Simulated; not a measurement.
A set of 12 reactions (ligand exchange), with CCSD(T)/CBS values in kJ/mol:

| reaction | ΔE |
| --- | --- |
| `[SiH3][SiH2][GeH2][SiH2][GeH3]` + `C=N` → `C=N[SiH2][GeH3]` + `[SiH3][SiH2][GeH3]` | 3.1 |
| `[OH][Ge]([OH])([F])[Cl]` + H–F → `[OH][Ge]([OH])([F])[F]` + HCl | 8.0 |
| `OCBO[SiH3]` + HCl → `OCBCl` + `O[SiH3]` | 36.1 |
| `[CH3][In]([NH2])[Br]` + CH₃OH → `C[O][In]([CH3])[NH2]` + HBr | 118.3 |
| `B[SiH](C)N=C` + `[NH2][AlH][Cl]` → `B[NH][AlH][Cl]` + `C=N[SiH2]C` | -148.6 |
| `[AlH2][SiH]([SiH3])[SiH3]` + `[NH2][AlH][Cl]` → `[SiH3][NH][AlH][Cl]` + `[AlH2][SiH2][SiH3]` | -32.7 |
| `[SiH3][BH][GeH2][Cl]` + H₂Te → `[SiH3][TeH]` + `[BH2][GeH2][Cl]` | -69.1 |
| `C=NB(O)F` + HBr → `OB(F)Br` + `C=N` | -14.8 |
| `C[SiH2][GeH2][OH]` + H₂S → `C[SiH2][GeH2][SH]` + H₂O | -36.1 |
| `C[O][GeH]([Cl])[O]C` + `CCO` → `CC[O][GeH]([O]C)[O]C` + HCl | 37.4 |
| `C[S][Cd][NH2]` + CH₃SH → `C[S][Cd][S]C` + NH₃ | -92.0 |
| `CBC(C)C` + `CC(=O)O` → `CBOC(C)=O` + `CCC` | -118.6 |

Computed with an electronic-structure code on PBE0-D4/def2-TZVP structures; ΔE is electronic, products minus reactants. CCSD(T)/CBS adds triple-zeta CCSD(T) − MP2 to the extrapolated MP2 energy (def2 sets, frozen cores). This one scheme is used for every species. DFT in def2-TZVPP. B3LYP here is the variant with VWN-RPA as its local correlation; programs differ in this. def2 core potentials past Kr. For Br, Cd, Ge, In, Te outer-core shells are correlated without core-valence functions, which leaves a few kJ/mol of doubt a bond. Scalar relativity is left out up to krypton. Each species was taken in one conformer, which may not be the lowest. Close contacts that the SMILES don't draw, and that count in the energies: H···Al 1.99 Å in `B[NH][AlH][Cl]`.

Task: Give the mean, mean absolute and largest difference (level minus CCSD(T)/CBS, kJ/mol) for: PBE-D4, r2SCAN-D4, PBE0-D4, B3LYP-D4, ωB97X-V, ωB97M-V, r2SCAN, MP2/def2-TZVPP, SCS-MP2/def2-TZVPP, CCSD/def2-TZVPP, CCSD(T)/def2-TZVPP, SCS-MP2/def2-QZVPP, HF/CBS(def2), MP2/CBS(def2). (Best estimate.)

Result: the program gave:
| level | mean | mean absolute | largest |
| --- | --- | --- | --- |
| PBE-D4 | 3.7 | 6.2 | 18.8 |
| r2SCAN-D4 | 0.7 | 4.1 | -7.0 |
| PBE0-D4 | 3.3 | 5.8 | 13.5 |
| B3LYP-D4 | 1.4 | 3.4 | 8.6 |
| ωB97X-V | 1.3 | 3.3 | 8.1 |
| ωB97M-V | 0.2 | 3.3 | -5.6 |
| r2SCAN | 0.5 | 4.7 | 8.0 |
| MP2/def2-TZVPP | -1.7 | 2.8 | -6.2 |
| SCS-MP2/def2-TZVPP | -1.7 | 4.6 | -9.7 |
| CCSD/def2-TZVPP | 0.8 | 4.4 | 7.4 |
| CCSD(T)/def2-TZVPP | 0.5 | 3.1 | 6.6 |
| SCS-MP2/def2-QZVPP | -2.1 | 4.0 | -10.2 |
| HF/CBS(def2) | -1.5 | 15.3 | -31.8 |
| MP2/CBS(def2) | -2.2 | 4.3 | -12.7 |

The largest T1 diagnostic in the set is 0.015, for `C[O][In]([CH3])[NH2]` (customary mark 0.02).

CCSD(T)/CBS is a level of theory with its own doubt, and the functionals carry their triple-zeta basis error, so these figures describe this set and don't rank the functionals.

Wall-clock times of runs on species here (2 to 20 atoms): PBE-D4/def2-TZVPP single point (43 runs), 0.2 to 13 s each on 2 to 6 threads, plus one NVIDIA H100 GPU for 5 of the runs; B3LYP-D4/def2-TZVPP single point (43 runs), 0.25 to 29 s each on 2 to 6 threads, plus one NVIDIA H100 GPU for 5 of the runs; B97M-V/def2-TZVPP single point (36 runs), 0.45 to 27 s each on 2 to 6 threads, plus one NVIDIA H100 GPU for 4 of the runs; CCSD(T)/def2-QZVPP single point (10 runs), 0.75 to 87 s each on 2 to 4 threads; PBE0-D4/def2-TZVP relaxation (43 runs), 0.6 s to 8.1 min each on 2 to 6 threads, plus one NVIDIA H100 GPU for 7 of the runs; PBE0-D4/def2-TZVP vibrational analysis (33 runs), 0.8 s to 6.1 min each on 2 to 4 threads, plus one NVIDIA H100 GPU for 2 of the runs. They ran on various AMD EPYC, Arm Neoverse and Intel Xeon processors (where recorded). Some hosts and some GPUs were shared, and the program was a development build.
